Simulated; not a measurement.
Results of a calculation; reference values are marked as such.
Ionisation ladder of neodymium, from Nd19+ to Nd21+. Each ion is in the ground configuration listed by NIST, and IE = E(next ion) - E(this ion). Level of theory: scalar-relativistic Kohn-Sham, PBE, spin-polarised, spherical densities, finite nucleus; open shells are filled with parallel spins first (spin-orbit coupling, left out, can overturn this in heavy ions); Fermi nuclear charge, rms radius 4.9123 fm (a radial shooting solver on a logarithmic mesh with Libxc functionals).

| species | configuration | E (hartree) | IE, Delta-SCF (eV) | -e(HOMO) (eV) | HOMO | <r> HOMO (bohr) | IE, NIST (eV) | kind | error (eV) |
|---|---|---|---|---|---|---|---|---|---|
| Nd19+ | [Kr] 4d5 | -9482.8548 | 567.23 | 549.71 | 4d up | 0.621 | 562 | theory | +5.2 |
| Nd20+ | [Kr] 4d4 | -9462.0093 | 603.03 | 585.25 | 4d up | 0.614 | 602 | theory | +1.0 |
| Nd21+ | [Kr] 4d3 | -9439.8485 | 639.33 | 621.31 | 4d up | 0.607 | 638 | theory | +1.3 |

Reference values: NIST Atomic Spectra Database (exp. = measured, semi-emp. = semi-empirical, theory = theoretical value adopted there). The ionisation energy per charge of the ion left behind rises most, in proportion, at Nd20+ ([Kr] 4d4), from 28.362 to 28.716 eV. Open shells are spherical and high-spin; term and fine-structure splittings are not resolved. Spin-orbit splitting is averaged out at the scalar-relativistic level.

Timing: 4 timed runs behind this took 0.23 to 5.4 s of wall time each, on one thread (processor not recorded).
